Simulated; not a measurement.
Consider the formal exchange of groups at a Ge–F bond: `[F][Ge][O][SiH3]` + CH₄ → `[CH3][Ge][O][SiH3]` + H–F.

Calculated with an electronic-structure code (gas phase, PBE0-D4/def2-TZVP geometries, no zero-point term in ΔE). CCSD(T)/CBS is the MP2 limit (def2-TZVPP, def2-QZVPP) plus CCSD(T) − MP2 in def2-TZVPP, frozen cores. This one scheme is used for every species. DFT in def2-TZVPP. For Ge outer-core shells are correlated without core-valence functions, which leaves a few kJ/mol of doubt a bond. Scalar relativity is left out up to krypton. One conformer a species, not always the lowest.

CCSD(T)/CBS gives +148.2 kJ/mol.

(1) Another level gave +157.1 kJ/mol. Which?
A. CAM-B3LYP/def2-TZVPP
B. r2SCAN-D4/def2-TZVPP
C. r2SCAN0-D4/def2-TZVPP
D. RPA@PBE/def2-TZVPP

Largest T1 diagnostic among the species: 0.015.

Results:

(1) C. r2SCAN0-D4 157.1, r2SCAN-D4 163.7, RPA@PBE/def2-TZVPP 149.2, CAM-B3LYP 171.2 kJ/mol.

From r2SCAN to r2SCAN0 (25 % exact exchange), in def2-TZVPP and without D4, ΔE moves by −6.5 kJ/mol. At CCSD(T), def2-SVP lies +19.1 kJ/mol from the extrapolated value and def2-TZVPP +0.6 kJ/mol. Leaving LDA and LC-ωPBE aside and taking each functional with its dispersion term where it has one, the values, not all of them listed here, spread over 19.2 kJ/mol, from PBE-QIDH to B97M-V. LDA lies −7.4 kJ/mol from PBE without D4.

CCSD(T)/CBS has its own doubt, a few kJ/mol and more with outer-core shells, so smaller differences from it don't rank the levels.

Wall times of runs on species here (2 to 10 atoms): PBE0-D4/def2-TZVPP single point (4 runs), 0.15 to 6.5 s each; r2SCAN0-D4/def2-TZVPP single point (4 runs), 0.45 to 10 s each; B97M-V/def2-TZVPP single point (4 runs), 0.45 to 12 s each; PBE0-D4/def2-TZVP vibrational analysis (4 runs), 1.2 s to 7.9 min each. They ran on 2 to 4 threads of Arm Neoverse V1 (where recorded). Some hosts were shared with other jobs. The program was a development build.
